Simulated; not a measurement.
Cartesian coordinates in Å:
```
C 1.5750 0.7564 1.3747
Sn -0.4696 0.1344 1.4318
Si -1.5078 0.3424 -0.9102
In -0.3967 -1.3672 -2.4406
Cl 1.9289 -1.3519 -1.9891
H 2.1014 0.1796 0.6148
H 2.0367 0.5906 2.3480
H 1.6300 1.8161 1.1268
H -1.3607 1.0808 2.5475
H -0.5813 -1.5026 1.9235
H -1.2033 1.6851 -1.4833
H -2.9878 0.1735 -0.9054
H -0.7649 -2.5372 -3.6383
```

Charge 0, multiplicity 1. Sn, In takes the def2 core potential.

Q: List the ωB97M-V/def2-TZVPP orbital energies in eV (the Gaussian-basis code of the program). (An estimate is asked.)

A: The calculation gave: Occupied: -2770.97, -1807.24, -281.28, -261.34, -198.79, -198.72, -198.69, -148.33, -142.79, -131.82, -102.46, -102.43, -102.43, -97.37, -97.34, -97.30, -88.27, -88.03, -87.94, -30.96, -30.95, -30.93, -30.83, -30.83, -25.27, -24.66, -24.58, -24.51, -24.41, -23.65, -22.00, -18.09, -16.09, -14.32, -13.87, -13.85, -12.50, -11.57, -11.21, -10.93, -10.89, -10.70, -10.21, -9.30. Lowest empty: -0.58, 0.68, 0.90, 1.46, 1.68, 2.02, 2.17, 2.28.

Wall-clock times of runs on this molecule (13 atoms): B97M-V/def2-TZVPP single point, 3.9 s; wB97M-V/def2-TZVPP single point, 6 s. They ran on one NVIDIA H100 GPU, with 2 threads of AMD EPYC 7R13. The hosts and some GPUs were shared, and the program was a development build.
